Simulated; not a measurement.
A made-up structure of C2H5BS, closed shell:

```xyz
9
angstrom
B -0.4244 1.2101 -0.8320
C 0.0627 -0.1292 -0.2745
C 0.2956 -0.8925 0.9531
S 0.2921 -0.5230 -1.8404
H -1.5992 1.3798 -0.9909
H 0.3436 2.1270 -0.8934
H 0.6495 -1.3514 -2.8580
H 0.9881 -0.3299 1.5892
H 0.6839 -1.8951 0.7725
```

It is relaxed with PBE-D4/def2-SVP and then PBE0-D4/def2-TZVP. Atoms count as bonded within 1.22 times the sum of their covalent radii (H–H: 0.88 Å). The end point is not checked to be a true minimum.

Task: Does its bonding change? (Judge from chemistry; the calculation decides.)

Result: Computed: No: no bond forms or breaks.

Where it ends: The first stage lowers the energy by 3.20 eV in 15 steps. It ends as C₂H₅BS ([CH2][C]1[BH2][SH]1):
```
9
angstrom
B -0.3343 1.1331 -0.8961
C 0.2688 -0.0874 -0.2182
C 0.6087 -0.8739 0.7811
S 0.7518 -0.3516 -1.9673
H -1.4782 1.1117 -1.2472
H 0.3031 2.1445 -0.9443
H -0.3183 -1.0859 -2.3183
H 0.3026 -0.6151 1.7900
H 1.1878 -1.7797 0.6459
```

Labels in which every atom is bracketed show which atoms are joined, not bond orders.

For scale, one of the runs: PBE0-D4/def2-TZVP relaxation, 160 basis functions, launched by `dft run in.yaml --threads 2 --pin off --events-out ev --progress --plain --max-ram 4352MiB`. The run took about 70 s on 2 CPU threads of an Intel Xeon Platinum 8259CL (shared host).
